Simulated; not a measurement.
Values are calculated unless marked as measured or tabulated.
All-electron atom: Cu3+ in [Ar] 3d8.

Level of theory: Dirac Kohn-Sham, PBE, spin-unpolarised, spherical densities, point nucleus; open shells are shared between the two j in proportion to 2j + 1; speed of light set to 205.554 atomic units (1.5 times the physical value, a model run) (a radial shooting solver on a logarithmic mesh with Libxc functionals).

Energy parts (hartree):
total: -1644.18348
kinetic: 1656.03100
electron-nucleus: -3904.12961
Hartree: 669.79138
exchange-correlation: -65.87625

Orbitals (lengths in bohr, moments of r in powers of bohr; <r^-3> diverges for s and p1/2):
orbital  occ.  eigenvalue (hartree)  <r^-3>  small-component weight
1s1/2       2             -324.7975       -                4.83e-03
2s1/2       2             -40.31403       -                9.12e-04
2p1/2       2             -35.54286       -                9.05e-04
2p3/2       4             -35.21296   678.6                8.98e-04
3s1/2       2              -5.82827       -                2.04e-04
3p1/2       2              -4.33795       -                1.84e-04
3p3/2       4              -4.29534   88.24                1.82e-04
3d3/2     3.2              -1.80718   9.165                1.31e-04
3d5/2     4.8              -1.80178   9.072                1.31e-04

The highest occupied level is 3d5/2 at -49.029 eV. The density falls to 0.001 e/bohr^3 at r = 2.65 bohr.

The calculation behind this took 0.1 s (wall time) on one thread (processor not recorded).
